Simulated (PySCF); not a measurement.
PySCF input (TPSS/def2-TZVPD):

```python
from pyscf import gto, scf, dft

mol = gto.M(
    atom='''
    Ge    0.14873945   -0.02319735    0.18657275
    O     0.91303674    0.23121470   -1.31521284
    O    -1.50799452   -0.13842532    0.56892185
    ''',
    basis='def2-tzvpd',
    charge=-1,
    spin=1,
    verbose=4,
)

mf = dft.UKS(mol, xc='tpss').density_fit(auxbasis='def2-universal-jkfit')
mf.grids.level = 3
mf.conv_tol = 1e-9
mf.max_cycle = 100
mf.max_memory = 1500
mf.kernel()
if not mf.converged:
    mf = mf.newton()
    mf.kernel(mf.make_rdm1())
for _ in range(2):
    mo, _, stable, _ = mf.stability(return_status=True)
    if stable:
        break
    mf.kernel(mf.make_rdm1(mo, mf.mo_occ))
mf.analyze()
```

Output:

```
PySCF version 2.14.0

[INPUT] verbose = 4
[INPUT] num. atoms = 3
[INPUT] num. electrons = 49
[INPUT] charge = -1
[INPUT] spin (= nelec alpha-beta = 2S) = 1
[INPUT] symmetry False subgroup None
[INPUT] Mole.unit = angstrom
[INPUT] Symbol           X                Y                Z      unit          X                Y                Z       unit  Magmom
[INPUT]  1 Ge     0.148739450000  -0.023197350000   0.186572750000 AA    0.281076824418  -0.043836638316   0.352571399807 Bohr   0.0
[INPUT]  2 O      0.913036740000   0.231214700000  -1.315212840000 AA    1.725389380266   0.436932458973  -2.485392063111 Bohr   0.0
[INPUT]  3 O     -1.507994520000  -0.138425320000   0.568921850000 AA   -2.849696640145  -0.261585943505   1.075106482781 Bohr   0.0

nuclear repulsion = 169.945004449913
number of shells = 46
number of NR pGTOs = 216
number of NR cGTOs = 134
basis = def2-tzvpd
ecp = {}

******** <class 'pyscf.df.df_jk.DFUKS'> ********
method = DFUKS
initial guess = minao
damping factor = 0
level_shift factor = 0
DIIS = <class 'pyscf.scf.diis.CDIIS'>
diis_start_cycle = 1
diis_space = 8
diis_damp = 0
SCF conv_tol = 1e-09
SCF conv_tol_grad = None
SCF max_cycles = 100
direct_scf = False
number electrons alpha = 25  beta = 24
XC library pyscf.dft.libxc version 7.1.2
    S. Lehtola, C. Steigemann, M. J. T. Oliveira, and M. A. L. Marques,  SoftwareX 7, 1–5 (2018)
XC functionals = tpss
    J. Tao, J. P. Perdew, V. N. Staroverov, and G. E. Scuseria,  Phys. Rev. Lett. 91, 146401 (2003)
    J. P. Perdew, J. Tao, V. N. Staroverov, and G. E. Scuseria,  J. Chem. Phys. 120, 6898 (2004)
    J. Tao, J. P. Perdew, V. N. Staroverov, and G. E. Scuseria,  Phys. Rev. Lett. 91, 146401 (2003)
    J. P. Perdew, J. Tao, V. N. Staroverov, and G. E. Scuseria,  J. Chem. Phys. 120, 6898 (2004)
radial grids:
    Treutler-Ahlrichs [JCP 102, 346 (1995); DOI:10.1063/1.469408] (M4) radial grids

becke partition: Becke, JCP 88, 2547 (1988); DOI:10.1063/1.454033
pruning grids: <function nwchem_prune>
grids dens level: 3
symmetrized grids: False
atomic radii adjust function: <function treutler_atomic_radii_adjust>
small_rho_cutoff = 0
Set gradient conv threshold to 3.16228e-05
tot grids = 48808
init E= -2226.95693959608
  alpha nocc = 25  HOMO = -0.226195345538351  LUMO = -0.0876846095579467
  beta  nocc = 24  HOMO = -0.386941104191002  LUMO = -0.226195345538358

WARN: HOMO -0.226195345538351 >= LUMO -0.226195345538358

cycle= 1 E= -2226.94674765982  delta_E= 0.0102  |g|= 1.29  |ddm|=  1.3
[...]
  beta  nocc = 24  HOMO = -0.024397777440349  LUMO = 0.0475606777303454
  HOMO = 0.00569076865426  LUMO = 0.0475606777303  gap/eV = 1.13934
Extra cycle  E= -2227.54989263815  delta_E= -1.55e-11  |g|= 1.74e-06  |ddm|= 9.03e-06
converged SCF energy = -2227.54989263815  <S^2> = 0.75446544  2S+1 = 2.0044605
uhf_internal: lowest eigs of H = [0.32085765 0.40566443 0.42505085]
<class 'pyscf.df.df_jk.DFUKS'> wavefunction is stable in the internal stability analysis
**** SCF Summaries ****
Total Energy =                       -2227.549892638150595
Nuclear Repulsion Energy =             169.945004449913085
One-electron Energy =                -3451.849950973503837
Two-electron Energy =                 1054.355053885440157
Two-electron Coulomb Energy =         1150.714377852674716
DFT Exchange-Correlation Energy =      -96.359323967234644
HOMO-LUMO gap [eV] =                     1.139338258491781
**** MO energy ****
                             alpha | beta                alpha | beta
MO #1   energy= -397.512901407203  | -397.512489069241  occ= 1 | 1
MO #2   energy= -49.0874193051133  | -49.0869145006233  occ= 1 | 1
MO #3   energy= -43.6268889110456  | -43.6266916008473  occ= 1 | 1
MO #4   energy= -43.6249033798824  | -43.6243473357234  occ= 1 | 1
MO #5   energy= -43.6226433466083  | -43.62165110488    occ= 1 | 1
MO #6   energy= -18.6600605914865  | -18.6524230589031  occ= 1 | 1
MO #7   energy= -18.6600559881149  | -18.6524188511601  occ= 1 | 1
MO #8   energy= -5.82726500042639  | -5.82612788458049  occ= 1 | 1
MO #9   energy= -4.02011237881701  | -4.01902340907214  occ= 1 | 1
MO #10  energy= -4.0148521383962   | -4.01287795229305  occ= 1 | 1
MO #11  energy= -4.00936929120778  | -4.00882047268979  occ= 1 | 1
MO #12  energy= -0.899542194089905 | -0.897298581478907 occ= 1 | 1
MO #13  energy= -0.89359209276567  | -0.891779408981856 occ= 1 | 1
MO #14  energy= -0.893464041462829 | -0.890807446425396 occ= 1 | 1
MO #15  energy= -0.890689157275644 | -0.888936667695807 occ= 1 | 1
MO #16  energy= -0.889277413088288 | -0.887696841901748 occ= 1 | 1
MO #17  energy= -0.63978815338346  | -0.623439904598856 occ= 1 | 1
MO #18  energy= -0.622555536783803 | -0.604959654912061 occ= 1 | 1
MO #19  energy= -0.214278206021163 | -0.194938102985589 occ= 1 | 1
MO #20  energy= -0.113610907811967 | -0.0867784388831612 occ= 1 | 1
MO #21  energy= -0.0813001150476592 | -0.0742229070827494 occ= 1 | 1
MO #22  energy= -0.0796662681977004 | -0.0676964646319258 occ= 1 | 1
MO #23  energy= -0.0388593404272306 | -0.0342569899153415 occ= 1 | 1
MO #24  energy= -0.0343833993864261 | -0.024397777440349 occ= 1 | 1
MO #25  energy= 0.00569076865425566 | 0.0475606777303454 occ= 1 | 0
MO #26  energy= 0.123232990897844  | 0.138530793226485  occ= 0 | 0
MO #27  energy= 0.150926528693275  | 0.159524102519059  occ= 0 | 0
MO #28  energy= 0.176364579228304  | 0.18410670795812   occ= 0 | 0
MO #29  energy= 0.179696195489148  | 0.185590433081189  occ= 0 | 0
MO #30  energy= 0.213461690151281  | 0.217610528920765  occ= 0 | 0
MO #31  energy= 0.21925160508768   | 0.226419576844467  occ= 0 | 0
MO #32  energy= 0.221507486309427  | 0.229232327864619  occ= 0 | 0
MO #33  energy= 0.232016477822625  | 0.237688719388219  occ= 0 | 0
MO #34  energy= 0.239370954012815  | 0.241262139779847  occ= 0 | 0
MO #35  energy= 0.246479498289589  | 0.25202903098449   occ= 0 | 0
MO #36  energy= 0.267671485604887  | 0.273462293807893  occ= 0 | 0
MO #37  energy= 0.275937931992031  | 0.282456838695715  occ= 0 | 0
MO #38  energy= 0.30968817022267   | 0.313210524384988  occ= 0 | 0
MO #39  energy= 0.32876228998485   | 0.332661907211705  occ= 0 | 0
MO #40  energy= 0.347503017817014  | 0.352825907254513  occ= 0 | 0
MO #41  energy= 0.389203081745466  | 0.397024808060093  occ= 0 | 0
MO #42  energy= 0.399279498975373  | 0.414241502685447  occ= 0 | 0
MO #43  energy= 0.481316316164339  | 0.493755185572873  occ= 0 | 0
MO #44  energy= 0.491403676928936  | 0.503177793935049  occ= 0 | 0
MO #45  energy= 0.542998678091365  | 0.548192681859834  occ= 0 | 0
MO #46  energy= 0.546745189744623  | 0.549733995684484  occ= 0 | 0
MO #47  energy= 0.547860944730955  | 0.55462927173211   occ= 0 | 0
MO #48  energy= 0.560473034755594  | 0.571039667141044  occ= 0 | 0
MO #49  energy= 0.568684730174874  | 0.574752040507752  occ= 0 | 0
MO #50  energy= 0.595539524612628  | 0.601650384286381  occ= 0 | 0
MO #51  energy= 0.604700525931528  | 0.613935450621437  occ= 0 | 0
MO #52  energy= 0.616409859881879  | 0.619305210192511  occ= 0 | 0
MO #53  energy= 0.626230673870225  | 0.62783314820993   occ= 0 | 0
MO #54  energy= 0.648258326513784  | 0.65915715845523   occ= 0 | 0
MO #55  energy= 0.662086880391292  | 0.665719871457178  occ= 0 | 0
MO #56  energy= 0.673015168661296  | 0.678717194494952  occ= 0 | 0
MO #57  energy= 0.676073481602352  | 0.680537576738612  occ= 0 | 0
MO #58  energy= 0.710891309102805  | 0.720418625921428  occ= 0 | 0
MO #59  energy= 0.759795343211798  | 0.768271490060883  occ= 0 | 0
MO #60  energy= 0.802283090130637  | 0.812202433377571  occ= 0 | 0
MO #61  energy= 0.857318910123175  | 0.863253098448226  occ= 0 | 0
MO #62  energy= 0.898175791937328  | 0.908178969520746  occ= 0 | 0
MO #63  energy= 0.928747220804355  | 0.932105470017032  occ= 0 | 0
MO #64  energy= 0.937191758208148  | 0.94372204472094   occ= 0 | 0
MO #65  energy= 0.988984996683727  | 0.997932559710997  occ= 0 | 0
MO #66  energy= 0.991574361626795  | 0.99961504906247   occ= 0 | 0
MO #67  energy= 1.0919740904386    | 1.09953329775905   occ= 0 | 0
MO #68  energy= 1.1777080888132    | 1.18892236526463   occ= 0 | 0
MO #69  energy= 1.18252504772167   | 1.19259849866726   occ= 0 | 0
MO #70  energy= 1.18888168874156   | 1.19348708236513   occ= 0 | 0
MO #71  energy= 1.20912927494028   | 1.21052996381699   occ= 0 | 0
MO #72  energy= 1.22850596971587   | 1.23343020831157   occ= 0 | 0
MO #73  energy= 1.27575557072361   | 1.29314371280559   occ= 0 | 0
MO #74  energy= 1.28869596433951   | 1.2975497413629    occ= 0 | 0
MO #75  energy= 1.31172229200199   | 1.31735140967897   occ= 0 | 0
MO #76  energy= 1.31277909717931   | 1.32861214225122   occ= 0 | 0
MO #77  energy= 1.4118096211986    | 1.41677672000122   occ= 0 | 0
MO #78  energy= 1.43787097785762   | 1.44596019719764   occ= 0 | 0
MO #79  energy= 1.44816799955364   | 1.45623478679839   occ= 0 | 0
MO #80  energy= 1.55526395736527   | 1.56971372265146   occ= 0 | 0
MO #81  energy= 1.72216789394476   | 1.73127085169037   occ= 0 | 0
MO #82  energy= 1.92830536461847   | 1.93281617939774   occ= 0 | 0
MO #83  energy= 1.93907505190199   | 1.94979523052886   occ= 0 | 0
MO #84  energy= 1.97719685264321   | 1.98517379784221   occ= 0 | 0
MO #85  energy= 1.99803760274035   | 2.00374945666189   occ= 0 | 0
MO #86  energy= 2.07033543584976   | 2.08634218448946   occ= 0 | 0
MO #87  energy= 2.18512145985507   | 2.19734686190436   occ= 0 | 0
MO #88  energy= 2.21494278784405   | 2.22126226551815   occ= 0 | 0
MO #89  energy= 2.31756956619192   | 2.33030649469785   occ= 0 | 0
MO #90  energy= 2.33289608074994   | 2.34918323356849   occ= 0 | 0
MO #91  energy= 2.38447112888602   | 2.39512665209022   occ= 0 | 0
MO #92  energy= 2.87022149886191   | 2.87443599247307   occ= 0 | 0
MO #93  energy= 2.87242692692384   | 2.87779443804625   occ= 0 | 0
MO #94  energy= 2.87693525334668   | 2.88210150967829   occ= 0 | 0
MO #95  energy= 2.89169627949292   | 2.90336195140559   occ= 0 | 0
MO #96  energy= 2.90128231694727   | 2.90527843667611   occ= 0 | 0
MO #97  energy= 2.95512269424266   | 2.96249720167409   occ= 0 | 0
MO #98  energy= 3.05701690848889   | 3.06296599800239   occ= 0 | 0
MO #99  energy= 3.06980613065842   | 3.08888968374539   occ= 0 | 0
MO #100 energy= 3.12663551576629   | 3.13797447299444   occ= 0 | 0
MO #101 energy= 3.20257254161994   | 3.21859429302865   occ= 0 | 0
MO #102 energy= 3.26891812672182   | 3.2805563128132    occ= 0 | 0
MO #103 energy= 3.71145150168349   | 3.72720356172953   occ= 0 | 0
MO #104 energy= 3.73600958843024   | 3.75316886743569   occ= 0 | 0
[...]
```
